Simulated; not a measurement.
The numbers below are computed, except where a source is named.
The thallium ion Tl4+, configuration [Xe] 4f14 5d9 (the NIST ground configuration).

Code: a radial shooting solver on a logarithmic mesh with Libxc functionals. Model: Dirac Kohn-Sham, revPBE, spin-unpolarised, spherical densities, finite nucleus; open shells fill j = l - 1/2 first; Fermi nuclear charge, rms radius 5.4759 fm.

Energy parts (eV):
| part | energy |
|---|---|
| total | -551847.69 |
| kinetic | 638905.34 |
| electron-nucleus | -1390428.15 |
| Hartree | 210038.93 |
| exchange-correlation | -10363.82 |

Orbitals (lengths in bohr, moments of r in powers of bohr; r(90%) holds 90 % of the orbital's charge):
| orbital | occ. | eigenvalue (eV) | <1/r> | r(90%) |
|---|---|---|---|---|
| 1s1/2 | 2 | -85481.27 | 99.36 | 0.0299 |
| 2s1/2 | 2 | -15246.19 | 24.52 | 0.107 |
| 2p1/2 | 2 | -14641.45 | 24.49 | 0.0934 |
| 2p3/2 | 4 | -12576.13 | 19.69 | 0.105 |
| 3s1/2 | 2 | -3674.009 | 8.998 | 0.261 |
| 3p1/2 | 2 | -3400.185 | 8.912 | 0.252 |
| 3p3/2 | 4 | -2941.020 | 7.659 | 0.275 |
| 3d3/2 | 4 | -2487.557 | 7.558 | 0.248 |
| 3d5/2 | 6 | -2389.486 | 7.276 | 0.254 |
| 4s1/2 | 2 | -855.8479 | 3.817 | 0.562 |
| 4p1/2 | 2 | -737.6423 | 3.708 | 0.571 |
| 4p3/2 | 4 | -626.0166 | 3.274 | 0.619 |
| 4d3/2 | 4 | -432.7178 | 3.075 | 0.646 |
| 4d5/2 | 6 | -411.8842 | 2.976 | 0.662 |
| 5s1/2 | 2 | -176.2642 | 1.574 | 1.25 |
| 4f5/2 | 6 | -162.3814 | 2.626 | 0.740 |
| 4f7/2 | 8 | -157.7782 | 2.588 | 0.750 |
| 5p1/2 | 2 | -136.4544 | 1.452 | 1.35 |
| 5p3/2 | 4 | -116.0215 | 1.295 | 1.48 |
| 5d3/2 | 4 | -60.7547 | 1.024 | 1.90 |
| 5d5/2 | 5 | -58.2907 | 0.9896 | 1.96 |

The highest occupied level is 5d5/2 at -58.291 eV. The density falls to 0.001 e/bohr^3 at r = 3.04 bohr. For comparison, the ionisation energy in NIST's Atomic Spectra Database is 62.6 eV (measured). In exact Kohn-Sham theory the highest level is minus the ionisation energy, but local and semilocal functionals leave it too shallow, through self-interaction and a potential that decays too fast; potentials with the right tail come closer. Summed over all electrons, <r^2> = 33.93 bohr^2, which gives a Langevin (diamagnetic) susceptibility term of -26.9 x 10^-6 cm^3/mol. The electron density at the nucleus is 2.524e+06 e/bohr^3.

Beside tabulated values, note that spin-unpolarised runs miss the spin-polarisation part of the exchange energy of open shells.

The calculation behind this took 0.17 s on one thread (processor not recorded).
